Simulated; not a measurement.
Computed with an electronic-structure code on PBE0-D4/def2-TZVP structures; ΔE is electronic, products minus reactants. CBS: MP2 limit from def2 TZ/QZ plus the TZ coupled-cluster correction, frozen cores. This one scheme is used for every species. DFT in def2-TZVPP. Each species was taken in one conformer, which may not be the lowest.

Reaction (redistribution): `FB(F)S` + `CCOBF` → `CCOB(F)F` + `FBS`

Task: Is it downhill or uphill in electronic energy at CCSD(T)/CBS, and by how much? (An estimate is asked.)

Result: the program gave: Nearly level: ΔE = +0.8 kJ/mol.

Task: What do these levels give: r2SCAN, r2SCAN0, RPA@PBE/def2-TZVPP, MP2/def2-QZVPP, SCS-MP2/def2-QZVPP, CCSD/CBS(def2)? (Best estimate.)

Result: Computed: r2SCAN 1.6, r2SCAN0 0.3, RPA@PBE/def2-TZVPP 0.7, MP2/def2-QZVPP 2.1, SCS-MP2/def2-QZVPP 1.6, CCSD/CBS(def2) 0.0 kJ/mol.

Largest T1 diagnostic among the species: 0.014.

From BLYP to BHLYP (50 % exact exchange), in def2-TZVPP and without D4, ΔE moves by −4.3 kJ/mol. Leaving LDA and LC-ωPBE aside and taking each functional with its dispersion term where it has one, the values, not all of them listed here, spread over 4.1 kJ/mol, from BHLYP-D4 to PBE-D4. In def2-TZVPP, CCSD(T) changes the Hartree–Fock value by +3.3 kJ/mol (the triples alone add +0.7 kJ/mol) and MP2 changes it by +4.4 kJ/mol.

Wall-clock times of runs on species here (5 to 11 atoms): PBE-D4/def2-TZVPP single point (4 runs), 0.7 to 4 s each on 2 to 4 threads; CCSD(T)/def2-QZVPP single point (2 runs), 3.7 s to 3.1 min each on 2 threads, plus one NVIDIA H100 GPU for one of the runs. They ran on AMD EPYC 7R13 or Arm Neoverse N1 (where recorded). Some hosts and some GPUs were shared with other jobs. The program was a development build.
